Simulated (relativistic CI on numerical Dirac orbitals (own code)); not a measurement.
# Radial parameters of Cm49+

Calculated at this level of theory: Dirac-Coulomb-Breit CI, KLI orbitals optimised for each configuration, QED by a radiative potential, unscaled Slater integrals (own radial code, finite nucleus).

Slater integrals F^k, G^k are unscaled and averaged over j, outside the closed core [Ar] 3d10; ζ comes from projecting the Hamiltonian with its Breit term on Σ l·s of the shell.

- 4s2 4p6 4d10 4f: ζ(4f) = 45125 cm⁻¹; <r>(4f) = 0.2781, <r^2>(4f) = 0.0876 (bohr units).
- 4s2 4p6 4d9 4f2: ζ(4d) = 214050, F^2(4f,4f) = 383600, F^4(4f,4f) = 252030, F^6(4f,4f) = 184970, F^2(4d,4f) = 334490, F^4(4d,4f) = 216890, G^1(4d,4f) = 331930, G^3(4d,4f) = 232190, G^5(4d,4f) = 171600, ζ(4f) = 44824 cm⁻¹; <r>(4d) = 0.3013, <r^2>(4d) = 0.104, <r>(4f) = 0.2784, <r^2>(4f) = 0.08783 (bohr units).
- 4s2 4p5 4d10 4f2: ζ(4p) = 1.8583e+06, F^2(4f,4f) = 383560, F^4(4f,4f) = 251990, F^6(4f,4f) = 184950, F^2(4p,4f) = 340180, G^2(4p,4f) = 264480, G^4(4p,4f) = 195390, ζ(4f) = 44696 cm⁻¹; <r>(4p) = 0.2982, <r^2>(4p) = 0.1011, <r>(4f) = 0.2784, <r^2>(4f) = 0.08785 (bohr units).

Averages of the first 10 configurations, taken without configuration mixing, which lowers the lowest level and can move excited configurations by several eV; other configurations of the list can lie among them:

```json
{"Configuration": "4s2 4p6 4d10 4f", "Parity": "odd", "States": "14", "Average energy above the lowest level (eV)": "12.0"}
{"Configuration": "4s2 4p6 4d9 4f2", "Parity": "even", "States": "910", "Average energy above the lowest level (eV)": "368.0"}
{"Configuration": "4s2 4p5 4d10 4f2", "Parity": "odd", "States": "546", "Average energy above the lowest level (eV)": "805.9"}
{"Configuration": "4s2 4p6 4d10 5s", "Parity": "even", "States": "2", "Average energy above the lowest level (eV)": "522.2"}
{"Configuration": "4s2 4p6 4d10 5p", "Parity": "odd", "States": "6", "Average energy above the lowest level (eV)": "696.8"}
{"Configuration": "4s2 4p4 4d10 4f3", "Parity": "odd", "States": "5460", "Average energy above the lowest level (eV)": "1601.0"}
{"Configuration": "4s 4p6 4d10 4f2", "Parity": "even", "States": "182", "Average energy above the lowest level (eV)": "1217.1"}
{"Configuration": "4s2 4p6 4d9 4f 5s", "Parity": "odd", "States": "280", "Average energy above the lowest level (eV)": "873.8"}
{"Configuration": "4s2 4p6 4d10 5d", "Parity": "even", "States": "10", "Average energy above the lowest level (eV)": "884.7"}
{"Configuration": "4s2 4p6 4d8 4f2 5s", "Parity": "even", "States": "8190", "Average energy above the lowest level (eV)": "1229.2"}
```

Run time: the run behind this needed 1.2 s (wall time) on one thread (processor not recorded).
